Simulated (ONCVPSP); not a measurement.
# Building the ONCV potential for copper (Wu-Cohen, scalar-relativistic).

ONCVPSP 4.0.1 input, shortened (lines: element, Z, core and valence counts, functional; n l f; lmax; l rc ep ncon nbas qcut; lloc lpopt rc5 dvloc0; l nproj debl; icmod fcfact rcfact), Wu-Cohen, scalar-relativistic:

```
  Cu 29.00    3    4  -118130      upf
    1    0    2.00
    2    0    2.00
    2    1    6.00
    3    0    2.00
    3    1    6.00
    3    2   10.00
    4    0    1.00
    2
    0    1.35    0.00    3    8   10.50
    1    1.00    0.00    4    8   12.30
    2    0.90    0.00    4    9   19.40
    4    1    0.75    0.00
    0    2    3.30
    1    3    1.80
    2    1    1.80
    0    0.00    0.00
```

In the p channel the program set the typed energies aside and used -2.648, 0.250, 2.050 Ha.

Estimate the cutoffs (Ha) at which the residual kinetic energy of the hardest occupied pseudo-wave falls to 1 and 0.1 mHa per electron.

129 Ha and 149 Ha.

What does a ghost test show?

No bound ghost flagged; no localised positive-energy state flagged.

Which valence shell sets the plane-wave cutoff?

3d: 129 Ha for 1 mHa per electron, against 46 Ha for 3p.

Its largest configuration-test error is +1.7 meV (3s2 3p6 3d10 4s0). 1 of 4 tests not solved or not reliable.

The ONCVPSP run behind this took 4.3 s on one thread (processor not recorded). Command: `oncvpsp.x < Cu.dat > Cu.out`.
